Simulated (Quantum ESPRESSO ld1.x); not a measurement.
The numbers below are computed, except where a source is named.
All-electron atom: Po LXXII in [Ne] 3s2 3p1. Level of theory: Dirac Kohn-Sham, BLYP, spin-unpolarised, spherical densities, point nucleus; open shells are shared between the two j in proportion to 2j + 1 (ld1.x of Quantum ESPRESSO 7.5).

Spin-orbit splittings of the eigenvalues, e(l+1/2) - e(l-1/2), with zeta = 2 splitting/(2l+1) and mean radii in bohr:

shell  occ.  splitting (eV)  zeta (eV)  <r> j=l-1/2  <r> j=l+1/2
2p        6            2527       1684      0.05219      0.06103
3p        1           688.0      458.7       0.1449       0.1580

The calculation behind this took 1 s of wall time on one thread (processor not recorded).
